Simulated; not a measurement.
Consider the cleavage of the B–B bond: `BB[SiH2]C` + `CO[SiH2]N` → `BN[SiH2]OC` + `B[SiH2]C`.

Isolated molecules relaxed with PBE0-D4/def2-TZVP; ΔE leaves out vibrations. CCSD(T)/CBS adds triple-zeta CCSD(T) − MP2 to the extrapolated MP2 energy (def2 sets, frozen cores). This one scheme is used for every species. Functionals use def2-TZVPP. B3LYP here is the variant with VWN-RPA as its local correlation; programs differ in this. One conformer a species, not always the lowest.

`BB[SiH2]C`:

Z-matrix (Å, degrees):
```
Si
B 1 2.029
C 1 1.879 2 111.8
H 1 1.495 2 105.0 3 -119.8
H 1 1.491 2 113.2 3 124.1
B 2 1.605 1 115.0 3 -130.7
H 2 1.197 1 115.2 3 49.4
H 3 1.092 1 110.6 2 -57.1
H 3 1.092 1 110.9 2 62.9
H 3 1.092 1 110.5 2 -177.4
H 6 1.201 2 122.8 1 -84.9
H 6 1.202 2 120.8 1 88.0
```

`CO[SiH2]N`:

Cartesian coordinates in Å:
```
C -1.401 -0.999 0.185
O -1.109 0.348 -0.094
Si 0.362 1.020 0.207
N 1.687 0.361 -0.643
H -0.807 -1.676 -0.439
H -1.213 -1.243 1.238
H -2.458 -1.174 -0.024
H 0.696 0.835 1.645
H 0.171 2.434 -0.179
H 2.260 -0.370 -0.260
H 1.811 0.463 -1.635
```

`BN[SiH2]OC`:

```xyz
13

B     1.527    1.382    1.762
N     0.300    0.807    1.407
Si    0.067   -0.506    0.305
O    -0.659    0.081   -1.042
C    -1.221   -0.739   -2.039
H     1.552    2.298    2.533
H     2.532    0.939    1.286
H    -0.531    1.210    1.818
H     1.399   -1.087    0.014
H    -0.832   -1.532    0.903
H    -0.444   -1.226   -2.638
H    -1.824   -0.113   -2.699
H    -1.868   -1.514   -1.611
```

`B[SiH2]C`:

Cartesian coordinates in Å:
```
B 1.779 0.405 -0.340
Si 0.019 -0.564 -0.365
C -1.370 0.229 0.616
H 1.953 1.454 0.210
H 2.719 -0.071 -0.909
H 0.252 -1.957 0.126
H -0.385 -0.687 -1.801
H -1.576 1.237 0.248
H -2.290 -0.354 0.542
H -1.102 0.307 1.672
```

```csv
level,ΔE (kcal/mol),difference from CCSD(T)/CBS
PBE-D4,-23.8,4.6
r2SCAN-D4,-25.0,3.4
PBE0-D4,-25.6,2.8
B3LYP-D4,-27.3,1.1
ωB97X-V,-27.6,0.8
ωB97M-V,-28.0,0.4
B2PLYP,-28.7,-0.3
PBE,-23.9,4.5
r2SCAN,-25.1,3.3
PBE0,-25.6,2.8
B3LYP,-27.3,1.1
HF/def2-TZVPP,-31.7,-3.3
MP2/def2-TZVPP,-30.4,-2.0
SCS-MP2/def2-TZVPP,-31.1,-2.7
CCSD/def2-TZVPP,-29.5,-1.1
CCSD(T)/def2-TZVPP,-29.4,-1.0
HF/def2-QZVPP,-31.7,-3.3
MP2/def2-QZVPP,-29.8,-1.4
SCS-MP2/def2-QZVPP,-30.5,-2.1
HF/CBS(def2),-31.7,-3.3
MP2/CBS(def2),-29.4,-1.0
CCSD/CBS(def2),-28.6,-0.2
CCSD(T)/CBS,-28.4,0
```

Largest T1 diagnostic among the species: 0.013.

From PBE to PBE0 (25 % exact exchange), in def2-TZVPP and without D4, ΔE moves by −1.8 kcal/mol. In def2-TZVPP, CCSD(T) changes the Hartree–Fock value by +2.3 kcal/mol (the triples alone add +0.1 kcal/mol) and MP2 changes it by +1.3 kcal/mol.

CCSD(T)/CBS has its own doubt, a few kJ/mol and more with outer-core shells, so smaller differences from it don't rank the levels.

Wall-clock times of runs on species here (10 to 13 atoms): PBE-D4/def2-TZVPP single point (4 runs), 2.3 to 4 s each on 2 to 4 threads; r2SCAN-D4/def2-TZVPP single point (4 runs), 4.5 to 7 s each on 2 to 4 threads; wB97X-V/def2-TZVPP single point (4 runs), 6.5 to 13 s each on 2 to 4 threads; CCSD(T)/def2-QZVPP single point, 20 s on one NVIDIA H100 GPU, with 2 threads; PBE0-D4/def2-TZVP relaxation (4 runs), 13 s to 1.8 min each on 2 to 4 threads, plus one NVIDIA H100 GPU for one of the runs; PBE0-D4/def2-TZVP vibrational analysis (2 runs), 82 s to 3.5 min each on 2 threads. They ran on various AMD EPYC and Arm Neoverse processors. The hosts and some GPUs were shared, and the program was a development build.
